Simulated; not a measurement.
Input (revPBE/def2-TZVPD):

Input:
```yaml
crystal:
  periodic: [false, false, false]
  atoms:
    - {symbol: B, position_ang: [0.09430468, -0.35799188, -1.21042210]}
    - {symbol: H, position_ang: [-0.60782282, 0.07899554, -2.06759902]}
    - {symbol: H, position_ang: [0.87309333, -1.22082555, -1.47607758]}
    - {symbol: P, position_ang: [-0.13240901, 0.18225991, 0.57830281]}
    - {symbol: H, position_ang: [1.24934115, 0.19789069, 0.92124490]}
basis:
  gaussian:
    orbitals: def2-TZVPD
hamiltonian:
  xc: {name: revPBE}
magnetization: {spin_polarized: true, initial_magnetization: 1}
output: {forces: true}
```

Output:

```
Functional definition: revPBE
integrals: 0.02 GiB planned
593 factors; their error is unknown
mean field: 0.30 GiB planned
mean field evaluation 1: about -10006.5060 eV, gradient 2.3e1 eV
mean field evaluation 2: about -9990.8490 eV, gradient 4.4e1 eV
mean field evaluation 4: about -10010.6028 eV, gradient 2.8e0 eV
mean field evaluation 8: about -10010.6501 eV, gradient 1.5e-1 eV
mean field evaluation 16: about -10010.6314 eV, gradient 4.6e-4 eV
mean field -10010.63135356 eV, -367.8839167936 hartree, gradient 2.5e-5 eV, S^2 0.755457; 0 other end points of the search recorded, 0 dependent functions left out
the calculation of the forces begins
reference -10010.63140454 eV, -367.8839186673 hartree; 12, 11 occupied and 95, 96 virtual orbitals, 593 factors
Total energy: -10010.63140454 eV, -367.8839186673 hartree
Atom 0 at     0.094305    -0.357992    -1.210422 Å, force    -0.003032     0.117486     0.187387 eV/Å
Atom 1 at    -0.607823     0.078996    -2.067599 Å, force    -0.170397     0.108011    -0.223431 eV/Å
Atom 2 at     0.873093    -1.220826    -1.476078 Å, force     0.181814    -0.240329    -0.059578 eV/Å
Atom 3 at    -0.132409     0.182260     0.578303 Å, force    -0.269715    -0.010197     0.035132 eV/Å
Atom 4 at     1.249341     0.197891     0.921245 Å, force     0.261329     0.025029     0.060490 eV/Å
Dipole moment:     0.107414     0.014713     0.003679 e Å
```

It need not be the lowest isomer of its formula.
